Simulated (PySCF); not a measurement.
This PySCF input asks for the NMR shieldings of SMILES [GaH]([C](=C)OC)[O][SiH3], C$_{3}$H$_{9}$GaO$_{2}$Si; the geometry comes from GFN2-xTB.

```python
import basis_set_exchange as bse
import numpy as np
from pyscf import gto, dft
from pyscf.prop import nmr

atoms = """
C    -1.179880   -1.551951    0.362380
C    -0.923158   -0.254923    0.338349
O    -1.799778    0.796173    0.382411
C    -3.184216    0.515008    0.450716
Ga    0.667782    0.952559    0.227830
O     2.341744    0.458155    0.136671
Si    3.894687   -0.036734    0.075716
H    -2.169647   -1.980535    0.422558
H    -0.352816   -2.243279    0.320779
H    -3.692611    1.475563    0.508648
H    -3.414690   -0.079120    1.339617
H    -3.513077   -0.024074   -0.442594
H     0.401506    2.482346    0.221137
H     4.600650    0.644817    1.163384
H     4.412809    0.346043   -1.240266
H     3.903098   -1.491104    0.256220
"""
names = dict.fromkeys(["C", "O", "Ga", "Si", "H"], "pcSseg-1")
basis = {el: gto.basis.parse(bse.get_basis(n, elements=[el], fmt="nwchem")) for el, n in names.items()}
mol = gto.M(atom=atoms, basis=basis, charge=0, verbose=0)
mf = dft.RKS(mol, xc="PBE0")
mf.grids.level = 2
mf.grids.alignment = dft.numint.BLKSIZE   # the property module wants whole blocks of grid points
mf.conv_tol = 1e-9
mf.kernel()

calc = nmr.RKS(mf)   # GIAO
C = mf.mo_coeff
Co = C[:, mf.mo_occ > 0]
resp = mf.gen_response(singlet=True, hermi=2)
def vind(x):   # induced exchange potential for any number of trial vectors
    d = np.einsum("pi,xij,qj->xpq", C, 2 * x.reshape(-1, C.shape[1], Co.shape[1]), Co, optimize=True)
    return np.einsum("xpq,pi,qj->xij", resp(d - d.transpose(0, 2, 1)), C, Co, optimize=True).ravel()
mo1, _ = nmr.rhf.solve_mo1(calc, with_cphf=vind)
sigma = calc.kernel(mo1)
for i, s in enumerate(sigma):   # ppm
    w = np.linalg.eigvalsh((s + s.T) / 2)
    print("%2d %-2s iso %8.1f  s11 %8.1f  s22 %8.1f  s33 %8.1f" % (i, mol.atom_pure_symbol(i), w.mean(), *w))
```

**Question.** What does it print?

**Answer.** 
```
 0 C  iso     93.2  s11     -1.9  s22    110.5  s33    170.9
 1 C  iso     10.2  s11    -88.0  s22     17.9  s33    100.8
 2 O  iso    192.0  s11     69.3  s22    205.8  s33    300.9
 3 C  iso    131.6  s11     98.3  s22    116.5  s33    180.1
 4 Ga iso   1416.7  s11   1321.4  s22   1323.5  s33   1605.1
 5 O  iso    260.9  s11    188.5  s22    216.8  s33    377.6
 6 Si iso    388.8  s11    347.6  s22    350.2  s33    468.4
 7 H  iso     27.0  s11     24.2  s22     24.9  s33     31.7
 8 H  iso     27.0  s11     24.5  s22     26.3  s33     30.1
 9 H  iso     27.7  s11     23.7  s22     26.1  s33     33.2
10 H  iso     28.2  s11     25.1  s22     25.7  s33     33.7
11 H  iso     28.2  s11     25.1  s22     25.7  s33     33.9
12 H  iso     26.1  s11     19.6  s22     21.9  s33     36.8
13 H  iso     26.3  s11     22.8  s22     24.7  s33     31.5
14 H  iso     26.3  s11     22.9  s22     24.6  s33     31.5
15 H  iso     26.3  s11     22.6  s22     25.0  s33     31.3
```

These numbers come from an equivalent density-fitted implementation of the same equations, which agrees with the script to about 0.01 ppm for H and up to a few tenths of a ppm for heavy atoms, so last digits may differ.

Relativistic effects, spin–orbit coupling among them, are left out; they matter for Ga and for the light atoms bonded to it.

Size and cost of the density-fitted run: 195 basis functions, 58 s wall time on 1 thread of an Intel Xeon, shared host; peak memory 0.81 GiB.
